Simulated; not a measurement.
Program: an electronic-structure code. Geometries: PBE0-D4/def2-TZVP. ΔE: electronic, gas phase. CBS: MP2 limit from def2 TZ/QZ plus the TZ coupled-cluster correction, frozen cores. Functionals use def2-TZVPP. Scalar relativity is left out up to krypton. One conformer a species, not always the lowest.

Reaction (redistribution): `CC(Cl)BN` + `N[CH]([SiH3])[ZnH]` → `NBC(N)[SiH3]` + `C[CH](Cl)[ZnH]`

```tsv
level	ΔE (eV)
r2SCAN	-0.06
PBE0	-0.07
SCS-MP2/def2-TZVPP	-0.06
SCS-MP2/def2-QZVPP	-0.07
```

(1) What does CCSD(T)/CBS give? (Estimate.)

Largest T1 diagnostic among the species: 0.014.

## Answers

(1) The calculation gave: -0.07 eV. The listed levels differ from it by 0.01, 0.00, 0.01, 0.00 eV.

In def2-TZVPP, CCSD(T) changes the Hartree–Fock value by +0.04 eV (the triples alone add +0.01 eV) and MP2 changes it by +0.04 eV. From PBE to PBE0 (25 % exact exchange), in def2-TZVPP and without D4, ΔE moves by −0.03 eV.

CCSD(T)/CBS has its own doubt, a few kJ/mol, so smaller differences from it don't rank the levels.

Wall times of runs on species here (9 to 14 atoms): PBE0-D4/def2-TZVPP single point (4 runs), 2.9 to 4 s each; CCSD(T)/def2-TZVPP single point (2 runs), 2.7 to 5.3 min each. They ran on 4 threads of Arm Neoverse V1. The hosts were shared, and the program was a development build.
